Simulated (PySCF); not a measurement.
## C5H9O2P: full NMR table

```
Formula                               : C5H9O2P
SMILES                                : C=C(C)PC(=O)OC
InChI                                 : InChI=1S/C5H9O2P/c1-4(2)8-5(6)7-3/h8H,1H2,2-3H3
Point group of the computed structure : C1
Carbon signals                        : 5
Proton signals                        : 5
```

Numbering as in the mapped SMILES `[CH2:1]=[C:2]([CH3:3])[PH:4][C:5](=[O:6])[O:7][CH3:8]`; H(Xn) means a hydrogen on atom n. Ha(C1) is cis to C3; Hb(C1) is trans to C3.

Relativity neglected, no solvent model, equivalent nuclei averaged, single conformer. GFN2-xTB geometry; shieldings: GIAO PBE0/pcSseg-1; PySCF.

Scale: TMS for $^{1}$H (σ = 31.72 ppm), $^{13}$C (σ = 186.93 ppm); H3PO4 for $^{31}$P (σ = 318.38 ppm); $^{17}$O (σ = 336.08 ppm) against H2O (reference shieldings calculated alike).

```tsv
carbon	δC, type	δH (multiplicity)	HMBC from (2–3 bonds)	span of the C tensor (ppm)
C1	126.2, CH2	Ha(C1) 5.68 (m); Hb(C1) 5.56 (m)	H(P4), H(C3)	180
C2	150.3, C	–	Ha(C1), Hb(C1), H(P4), H(C3)	234
C3	24.8, CH3	2.37 (m)	Ha(C1), Hb(C1), H(P4)	39
C5	185.6, C	–	H(P4), H(C8)	164
C8	53.8, CH3	3.88 (s)	–	77
```

Other nuclei:
```json
{"atoms": "H(P4)", "nucleus": "$^{1}$H", "environment": "hydrogen on a phosphorus bonded to 2 C", "δ (ppm)": "4.81", "σ (ppm)": "26.91"}
{"atoms": "P4", "nucleus": "$^{31}$P", "environment": "phosphorus bonded to 2 C, H", "δ (ppm)": "-53.8", "σ (ppm)": "372.2"}
{"atoms": "O6", "nucleus": "$^{17}$O", "environment": "ester carbonyl oxygen", "δ (ppm)": "462.0", "σ (ppm)": "-125.9"}
{"atoms": "O7", "nucleus": "$^{17}$O", "environment": "ester alkoxy oxygen", "δ (ppm)": "202.4", "σ (ppm)": "133.6"}
```

- δC 185.6: carbonyl carbon.
- δC 150.3: fully substituted alkene carbon; an sp2 carbon of a C=C bond.
- δC 126.2: terminal =CH2 carbon; as expected for a trigonal carbon in a double bond.
- δC 53.8: methyl carbon bonded to O; deshielded by the electronegative neighbour.
- δC 24.8: allylic methyl carbon; aliphatic region, no heteroatom directly attached.

Splittings by $^{31}$P in the carbon and heteronuclear signals aren't shown, as no couplings were computed. Shifts are as computed. Against solution values, carbons near 30 ppm lie about +3 ppm off and those near 130 ppm about +5 ppm. Of 1211 compounds with measured shifts, 218 miss one by over three times the rms of a fit or turn the order of signals round; such compounds aren't used in these exercises. Unscaled 17O shifts of doubly bonded oxygen tend to come out too high, by tens of ppm or more. Experimental scales use liquid or dissolved standards, which lie at an offset from isolated H2O (liquid H2O: subtract about 36 ppm) and H3PO4. Multiplicities follow the n + 1 count of equivalent neighbours, as no J values were calculated; m marks all less simple cases, F and P coupling included.

Cost: the PBE0/pcSseg-1 NMR shielding run behind this (17 atoms in its input) took 34 s (wall time) on one thread (processor not recorded).
